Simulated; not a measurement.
Basis sets compared for Li₁₉⁺. Total charge 1; singlet. Geometry PBE/def2-SVP. The program on 4 threads of Arm Neoverse V2 on a shared host; times are rough, and most runs start from earlier orbitals.

```csv
atom,x (Å),y (Å),z (Å)
Li1,-0.032,1.778,1.925
Li2,2.804,0.399,2.116
Li3,-2.276,0.237,3.398
Li4,1.530,1.458,-2.864
Li5,-0.876,-0.298,-2.324
Li6,-1.699,0.087,0.577
Li7,-3.519,0.828,-1.529
Li8,-2.649,-2.461,1.519
Li9,0.145,-4.351,1.920
Li10,2.050,-1.633,-2.353
Li11,-0.306,-2.466,-0.325
Li12,1.281,0.116,-0.242
Li13,-2.920,2.619,1.191
Li14,4.012,0.318,-0.799
Li15,2.176,2.786,-0.094
Li16,0.124,-1.369,2.294
Li17,-0.848,2.300,-1.091
Li18,-1.544,2.044,-4.012
Li19,2.547,-2.391,0.692
```

The restricted singlet is unstable towards broken spin symmetry in Hartree–Fock (as tested in another run); at PBE/def2-SVP, PBE/def2-TZVP, PBE0/def2-SVP, PBE0/def2-TZVP this wasn't settled. Another isomer (singlet) lies 0.29 eV lower at PBE0/def2-TZVP; other spin states weren't run for this one.

```csv
level,functions,energy (Eh),HOMO (eV),LUMO (eV),wall time
PBE/def2-SVP,171,-142.2982,-5.50,-4.93,5 s
PBE0/def2-SVP,171,-142.3693,-5.88,-4.44,6.5 s
```

Question: Estimate the rows for PBE/def2-TZVP (with forces), PBE0/def2-TZVP.

Answer: 
| level | functions | energy (Eh) | HOMO (eV) | LUMO (eV) | wall time |
| --- | --- | --- | --- | --- | --- |
| PBE/def2-TZVP (with forces) | 266 | -142.4186 | -5.58 | -4.98 | 6.5 s |
| PBE0/def2-TZVP | 266 | -142.4894 | -5.96 | -4.50 | 11 s |
